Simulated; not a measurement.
Input (B3LYP-D3(BJ)/def2-TZVP):

Input:
```yaml
crystal:
  periodic: [false, false, false]
  atoms:
    - {symbol: C, position_ang: [-2.67192040, 0.63361709, -0.44305025]}
    - {symbol: C, position_ang: [-1.90749657, -0.35890441, 0.44500129]}
    - {symbol: C, position_ang: [-0.71546838, -0.91248700, -0.22976886]}
    - {symbol: C, position_ang: [0.65151014, -0.81576015, 0.32211981]}
    - {symbol: C, position_ang: [1.48807157, 0.31309118, -0.31751194]}
    - {symbol: C, position_ang: [2.93153400, 0.30154044, 0.15143797]}
    - {symbol: Cl, position_ang: [0.75855221, 1.89489115, 0.10326092]}
    - {symbol: H, position_ang: [-2.97011388, 0.15836832, -1.37460062]}
    - {symbol: H, position_ang: [-2.04137230, 1.48760622, -0.67520784]}
    - {symbol: H, position_ang: [-3.56360768, 0.98768618, 0.06834179]}
    - {symbol: H, position_ang: [-2.60212234, -1.17212729, 0.70262304]}
    - {symbol: H, position_ang: [-1.61615516, 0.13267088, 1.37506895]}
    - {symbol: H, position_ang: [-0.83140085, -1.29423572, -1.23117497]}
    - {symbol: H, position_ang: [1.20189296, -1.74406528, 0.12848533]}
    - {symbol: H, position_ang: [0.61829576, -0.64897082, 1.40096001]}
    - {symbol: H, position_ang: [1.43213120, 0.24509253, -1.40697059]}
    - {symbol: H, position_ang: [3.48059244, 1.13416325, -0.28211810]}
    - {symbol: H, position_ang: [2.97970673, 0.38112413, 1.23510623]}
    - {symbol: H, position_ang: [3.40897301, -0.62731525, -0.15422313]}
basis:
  gaussian:
    orbitals: def2-TZVP
hamiltonian:
  xc: b3lyp
  dispersion: d3bj
magnetization: {spin_polarized: true, initial_magnetization: 1}
relax: {f_tol: 0.002, max_steps: 150}
```

Output:

```
Functional definition: B3LYP
integrals: 0.31 GiB planned
1871 factors; their error is unknown
0.37 GiB of the device are held for the grids
2.05 GiB of device memory are held for the factors and their scratch space
mean field: 2.46 GiB planned
mean field evaluation 1: about -18924.8675 eV, gradient 6.1e1 eV
mean field evaluation 2: about -18910.2532 eV, gradient 7.9e1 eV
mean field evaluation 4: about -18942.7082 eV, gradient 5.4e0 eV
mean field evaluation 8: about -18942.8407 eV, gradient 1.2e-1 eV
mean field evaluation 16: about -18942.8237 eV, gradient 6.3e-4 eV
mean field -18942.82366091 eV, -696.1359296314 hartree, gradient 4.3e-5 eV, S^2 0.754170; 0 other end points of the search recorded, 0 dependent functions left out
the calculation of the forces begins
reference -18942.82400647 eV, -696.1359423307 hartree; 33, 32 occupied and 262, 263 virtual orbitals, 1871 factors
relax step   1: F+E_penalty+E_count = -18943.62224916 eV  Δ(F+E_penalty+E_count) = +0.000e0 eV  max|allowed force component| = 5.475e-1 eV/Å  Δτ_max = 0.0000 Å  (33 SCF iters, accepted)
these checks for a lower state are left out or cut short: starts, cluster_reference, orbital_swaps, neighbouring_geometries, increment
integrals: 0.31 GiB planned
1871 factors; their error is unknown
0.37 GiB of the device are held for the grids
2.04 GiB of device memory are held for the factors and their scratch space
mean field: 2.45 GiB planned
mean field -18942.86148412 eV, -696.1373196086 hartree, gradient 1.9e-5 eV, S^2 0.754219; 0 other end points of the search recorded, 0 dependent functions left out
the calculation of the forces begins
reference -18942.86183247 eV, -696.1373324103 hartree; 33, 32 occupied and 262, 263 virtual orbitals, 1871 factors
relax step   2: F+E_penalty+E_count = -18943.64738779 eV  Δ(F+E_penalty+E_count) = -2.514e-2 eV  max|allowed force component| = 4.140e-1 eV/Å  Δτ_max = 0.0758 Å  (33 SCF iters, accepted)
these checks for a lower state are left out or cut short: starts, cluster_reference, orbital_swaps, neighbouring_geometries, increment
integrals: 0.31 GiB planned
1871 factors; their error is unknown
0.37 GiB of the device are held for the grids
2.04 GiB of device memory are held for the factors and their scratch space
mean field: 2.45 GiB planned
mean field evaluation 32: about -18942.8680 eV, gradient 6.6e-3 eV
mean field -18942.86795016 eV, -696.1375572311 hartree, gradient 1.5e-5 eV, S^2 0.754237; 0 other end points of the search recorded, 0 dependent functions left out
the calculation of the forces begins
reference -18942.86829879 eV, -696.1375700433 hartree; 33, 32 occupied and 262, 263 virtual orbitals, 1871 factors
relax step   3: F+E_penalty+E_count = -18943.65255683 eV  Δ(F+E_penalty+E_count) = -5.169e-3 eV  max|allowed force component| = 2.344e-1 eV/Å  Δτ_max = 0.0238 Å  (34 SCF iters, accepted)
these checks for a lower state are left out or cut short: starts, cluster_reference, orbital_swaps, neighbouring_geometries, increment
integrals: 0.31 GiB planned
1871 factors; their error is unknown
0.37 GiB of the device are held for the grids
2.04 GiB of device memory are held for the factors and their scratch space
mean field: 2.44 GiB planned
mean field -18942.87078005 eV, -696.1376612278 hartree, gradient 1.8e-5 eV, S^2 0.754224; 0 other end points of the search recorded, 0 dependent functions left out
the calculation of the forces begins
reference -18942.87112848 eV, -696.1376740322 hartree; 33, 32 occupied and 262, 263 virtual orbitals, 1871 factors
relax step   4: F+E_penalty+E_count = -18943.65431158 eV  Δ(F+E_penalty+E_count) = -1.755e-3 eV  max|allowed force component| = 6.570e-2 eV/Å  Δτ_max = 0.0484 Å  (33 SCF iters, accepted)
these checks for a lower state are left out or cut short: starts, cluster_reference, orbital_swaps, neighbouring_geometries, increment
integrals: 0.31 GiB planned
1871 factors; their error is unknown
0.37 GiB of the device are held for the grids
2.04 GiB of device memory are held for the factors and their scratch space
mean field: 2.44 GiB planned
mean field -18942.87239220 eV, -696.1377204734 hartree, gradient 1.9e-5 eV, S^2 0.754226; 0 other end points of the search recorded, 0 dependent functions left out
the calculation of the forces begins
reference -18942.87274045 eV, -696.1377332712 hartree; 33, 32 occupied and 262, 263 virtual orbitals, 1871 factors
relax step   5: F+E_penalty+E_count = -18943.65509466 eV  Δ(F+E_penalty+E_count) = -7.831e-4 eV  max|allowed force component| = 3.771e-2 eV/Å  Δτ_max = 0.0605 Å  (34 SCF iters, accepted)
these checks for a lower state are left out or cut short: starts, cluster_reference, orbital_swaps, neighbouring_geometries, increment
integrals: 0.31 GiB planned
1871 factors; their error is unknown
0.37 GiB of the device are held for the grids
2.04 GiB of device memory are held for the factors and their scratch space
mean field: 2.44 GiB planned
mean field -18942.87266384 eV, -696.1377304559 hartree, gradient 1.5e-5 eV, S^2 0.754232; 0 other end points of the search recorded, 0 dependent functions left out
the calculation of the forces begins
reference -18942.87301206 eV, -696.1377432528 hartree; 33, 32 occupied and 262, 263 virtual orbitals, 1871 factors
relax step   6: F+E_penalty+E_count = -18943.65584415 eV  Δ(F+E_penalty+E_count) = -7.495e-4 eV  max|allowed force component| = 2.452e-2 eV/Å  Δτ_max = 0.0226 Å  (34 SCF iters, accepted)
these checks for a lower state are left out or cut short: starts, cluster_reference, orbital_swaps, neighbouring_geometries, increment
integrals: 0.31 GiB planned
1871 factors; their error is unknown
0.37 GiB of the device are held for the grids
2.04 GiB of device memory are held for the factors and their scratch space
mean field: 2.44 GiB planned
mean field -18942.87319141 eV, -696.1377498436 hartree, gradient 1.5e-5 eV, S^2 0.754235; 0 other end points of the search recorded, 0 dependent functions left out
the calculation of the forces begins
reference -18942.87353967 eV, -696.1377626421 hartree; 33, 32 occupied and 262, 263 virtual orbitals, 1871 factors
relax step   7: F+E_penalty+E_count = -18943.65614926 eV  Δ(F+E_penalty+E_count) = -3.051e-4 eV  max|allowed force component| = 1.973e-2 eV/Å  Δτ_max = 0.0254 Å  (34 SCF iters, accepted)
these checks for a lower state are left out or cut short: starts, cluster_reference, orbital_swaps, neighbouring_geometries, increment
integrals: 0.31 GiB planned
1871 factors; their error is unknown
0.37 GiB of the device are held for the grids
2.04 GiB of device memory are held for the factors and their scratch space
mean field: 2.44 GiB planned
mean field evaluation 64: about -18942.8895 eV, gradient 5.7e-3 eV
mean field -18942.87385716 eV, -696.1377743095 hartree, gradient 1.5e-5 eV, S^2 0.754234; 0 other end points of the search recorded, 0 dependent functions left out
the calculation of the forces begins
reference -18942.87420556 eV, -696.1377871130 hartree; 33, 32 occupied and 262, 263 virtual orbitals, 1871 factors
relax step   8: F+E_penalty+E_count = -18943.65631383 eV  Δ(F+E_penalty+E_count) = -1.646e-4 eV  max|allowed force component| = 1.289e-2 eV/Å  Δτ_max = 0.0287 Å  (34 SCF iters, accepted)
these checks for a lower state are left out or cut short: starts, cluster_reference, orbital_swaps, neighbouring_geometries, increment
integrals: 0.31 GiB planned
1871 factors; their error is unknown
0.37 GiB of the device are held for the grids
2.04 GiB of device memory are held for the factors and their scratch space
mean field: 2.44 GiB planned
mean field -18942.87448711 eV, -696.1377974597 hartree, gradient 1.5e-5 eV, S^2 0.754234; 0 other end points of the search recorded, 0 dependent functions left out
the calculation of the forces begins
reference -18942.87483566 eV, -696.1378102688 hartree; 33, 32 occupied and 262, 263 virtual orbitals, 1871 factors
relax step   9: F+E_penalty+E_count = -18943.65638003 eV  Δ(F+E_penalty+E_count) = -6.621e-5 eV  max|allowed force component| = 1.087e-2 eV/Å  Δτ_max = 0.0216 Å  (34 SCF iters, accepted)
these checks for a lower state are left out or cut short: starts, cluster_reference, orbital_swaps, neighbouring_geometries, increment
integrals: 0.31 GiB planned
1871 factors; their error is unknown
0.37 GiB of the device are held for the grids
2.04 GiB of device memory are held for the factors and their scratch space
mean field: 2.44 GiB planned
mean field -18942.87509497 eV, -696.1378197981 hartree, gradient 1.5e-5 eV, S^2 0.754234; 0 other end points of the search recorded, 0 dependent functions left out
the calculation of the forces begins
reference -18942.87544371 eV, -696.1378326141 hartree; 33, 32 occupied and 262, 263 virtual orbitals, 1871 factors
relax step  10: F+E_penalty+E_count = -18943.65641908 eV  Δ(F+E_penalty+E_count) = -3.904e-5 eV  max|allowed force component| = 9.401e-3 eV/Å  Δτ_max = 0.0150 Å  (34 SCF iters, accepted)
these checks for a lower state are left out or cut short: starts, cluster_reference, orbital_swaps, neighbouring_geometries, increment
integrals: 0.31 GiB planned
1871 factors; their error is unknown
0.37 GiB of the device are held for the grids
2.04 GiB of device memory are held for the factors and their scratch space
mean field: 2.44 GiB planned
mean field -18942.87542783 eV, -696.1378320308 hartree, gradient 1.5e-5 eV, S^2 0.754233; 0 other end points of the search recorded, 0 dependent functions left out
the calculation of the forces begins
reference -18942.87577671 eV, -696.1378448517 hartree; 33, 32 occupied and 262, 263 virtual orbitals, 1871 factors
relax step  11: F+E_penalty+E_count = -18943.65643460 eV  Δ(F+E_penalty+E_count) = -1.553e-5 eV  max|allowed force component| = 6.906e-3 eV/Å  Δτ_max = 0.0106 Å  (35 SCF iters, accepted)
these checks for a lower state are left out or cut short: starts, cluster_reference, orbital_swaps, neighbouring_geometries, increment
integrals: 0.31 GiB planned
1871 factors; their error is unknown
0.37 GiB of the device are held for the grids
2.04 GiB of device memory are held for the factors and their scratch space
mean field: 2.44 GiB planned
mean field evaluation 96: about -18942.8757 eV, gradient 1.5e-5 eV
mean field -18942.87568105 eV, -696.1378413364 hartree, gradient 1.5e-5 eV, S^2 0.754233; 0 other end points of the search recorded, 0 dependent functions left out
the calculation of the forces begins
reference -18942.87603001 eV, -696.1378541604 hartree; 33, 32 occupied and 262, 263 virtual orbitals, 1871 factors
relax step  12: F+E_penalty+E_count = -18943.65643708 eV  Δ(F+E_penalty+E_count) = -2.479e-6 eV  max|allowed force component| = 1.823e-3 eV/Å  Δτ_max = 0.0053 Å  (35 SCF iters, accepted)
integrals: 0.31 GiB planned
1871 factors; their error is unknown
0.37 GiB of the device are held for the grids
2.04 GiB of device memory are held for the factors and their scratch space
mean field: 2.44 GiB planned
mean field -18942.87568105 eV, -696.1378413364 hartree, gradient 1.5e-5 eV, S^2 0.754233; 1 other end points of the search recorded, 0 dependent functions left out
the calculation of the forces begins
reference -18942.87603001 eV, -696.1378541604 hartree; 33, 32 occupied and 262, 263 virtual orbitals, 1871 factors
Total energy: -18943.65678604 eV, -696.1665464153 hartree
Atom 0 at    -2.826834     0.563970    -0.438478 Å, force    -0.000203    -0.000072     0.000448 eV/Å
Atom 1 at    -1.897529    -0.286456     0.434197 Å, force     0.001182     0.000410    -0.000933 eV/Å
Atom 2 at    -0.710559    -0.799022    -0.300215 Å, force    -0.001279    -0.000279     0.000050 eV/Å
Atom 3 at     0.668485    -0.786293     0.253287 Å, force    -0.000530     0.001823     0.000492 eV/Å
Atom 4 at     1.574514     0.318049    -0.306336 Å, force     0.001129     0.000699    -0.000990 eV/Å
Atom 5 at     2.994938     0.249079     0.216598 Å, force     0.000513    -0.001045     0.000010 eV/Å
Atom 6 at     0.866409     1.953826     0.098313 Å, force    -0.001680    -0.000242     0.000629 eV/Å
Atom 7 at    -3.180082    -0.005161    -1.301339 Å, force    -0.000225    -0.000412    -0.000664 eV/Å
Atom 8 at    -2.302557     1.446062    -0.808174 Å, force     0.000519     0.000897    -0.000410 eV/Å
Atom 9 at    -3.701392     0.894067     0.125378 Å, force     0.000070    -0.000201     0.000185 eV/Å
Atom 10 at    -2.480063    -1.126911     0.844498 Å, force    -0.000512    -0.001193     0.000510 eV/Å
Atom 11 at    -1.567197     0.296747     1.297664 Å, force     0.000381     0.000502     0.000667 eV/Å
Atom 12 at    -0.850873    -1.163216    -1.313063 Å, force    -0.000015     0.000084    -0.000075 eV/Å
Atom 13 at     1.179600    -1.731303     0.026237 Å, force     0.000259     0.000144    -0.000243 eV/Å
Atom 14 at     0.647452    -0.688987     1.342440 Å, force     0.000007    -0.000186     0.000190 eV/Å
Atom 15 at     1.560403     0.289627    -1.394711 Å, force     0.000064    -0.000685    -0.000015 eV/Å
Atom 16 at     3.603717     1.054431    -0.192028 Å, force    -0.000103    -0.000004    -0.000030 eV/Å
Atom 17 at     3.009641     0.322596     1.304764 Å, force    -0.000034     0.000002    -0.000081 eV/Å
Atom 18 at     3.443530    -0.705119    -0.071255 Å, force     0.000458    -0.000241     0.000257 eV/Å
Dipole moment:     0.162488    -0.372212    -0.050172 e Å
```
